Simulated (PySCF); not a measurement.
Compound: C₅H₉BF₃P.
Geometry (PBE0-D3(BJ)/def2-SVP, Å), atoms numbered from 1 in this order:
```xyz
19
C5H9BF3P angstrom
C     -2.2426   -1.9823   -1.6401
C     -1.8446   -0.9422   -1.1567
P     -1.3737    0.5509   -0.3667
C      0.1939    0.1932    0.4987
C      1.3182   -0.3908   -0.3434
C      2.5702   -0.6634    0.4754
B     -2.7363    1.4763    1.0359
F     -1.9891    2.5681    1.3674
F     -3.8746    1.7298    0.3587
F     -2.8133    0.5228    1.9998
H     -2.5949   -2.9019   -2.0737
H     -0.9809    1.3517   -1.4694
H      0.4758    1.1551    0.9607
H     -0.0865   -0.4736    1.3318
H      0.9678   -1.3226   -0.8179
H      1.5529    0.3026   -1.1691
H      2.9524    0.2578    0.9427
H      2.3696   -1.3860    1.2820
H      3.3729   -1.0776   -0.1525
```

The closed-shell ground state was solved at several levels (PySCF, density fitting, gas phase, non-relativistic).

```json
{"level": "PBE0/pcSseg-1", "basis functions": "222", "total energy (Eh)": "-861.0498", "HOMO (eV)": "-8.10", "LUMO (eV)": "-0.96", "gap (eV)": "7.14", "dipole (D)": "6.13"}
{"level": "PBE0/def2-SVPD", "basis functions": "285", "total energy (Eh)": "-860.6468", "HOMO (eV)": "-8.11", "LUMO (eV)": "-1.02", "gap (eV)": "7.09", "dipole (D)": "6.19"}
```

Question: Estimate the row for B3LYP/pcSseg-1, a basis of 222 functions; the other rows only guide the guess.

Answer: Total energy -861.7748 Eh, HOMO -7.88 eV, LUMO -1.15 eV, gap 6.73 eV, dipole 6.05 D.

Question: Over all these levels, which gives the widest orbital gap and which the narrowest?

Answer: PBE0/pcSseg-1 (global hybrid, 25 % exact exchange) has the widest, 7.14 eV, and B3LYP/pcSseg-1 (global hybrid, 20 % exact exchange) the narrowest, 6.73 eV. The two share the basis. From the narrowest to the widest the HOMO moves by -0.22 eV and the LUMO by +0.19 eV.

Question: How far do the dipole and the HOMO energy spread over the levels?

Answer: The dipole runs from 6.05 to 6.19 D (mean 6.13 D) and the HOMO from -8.11 to -7.88 eV.

One conformer stands for the species.

Wall times with 19 atoms in the input: B3LYP/pcSseg-1 NMR shielding, 46 s; PBE0/pcSseg-1 NMR shielding, 60 s; TDDFT PBE0/def2-SVPD, 7.3 min. They ran on one thread of Arm Neoverse V2. The times give a sense of scale, and aren't a controlled comparison. The hosts were shared, so the times are rough.
